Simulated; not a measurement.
Harmonic frequencies (cm⁻¹) at PBE0-D4/def2-TZVP from the program: 64, 86, 136, 165, 224, 255, 280, 459, 532, 595, 656, 698, 729, 836, 867, 1122, 1217, 1521, 1763, 2213, 2705, 2706, 2990, 3080.

Each molecule was computed in one conformer, which needn't be the lowest.

(1) Which molecule is it?
A. `B1C=NCS1`
B. `N=C1NC[Te]1`
C. `O[SiH]([SiH3])[GaH2]`
D. `C=N[SiH](S)S`

Answers

(1) D.

Wall-clock times of runs on species here: PBE0-D4/def2-TZVP vibrational analysis (4 runs), 72 s to 2.9 min each. They ran on 2 to 4 threads of various AMD EPYC, Arm Neoverse and Intel Xeon processors. Shared hosts; development build.
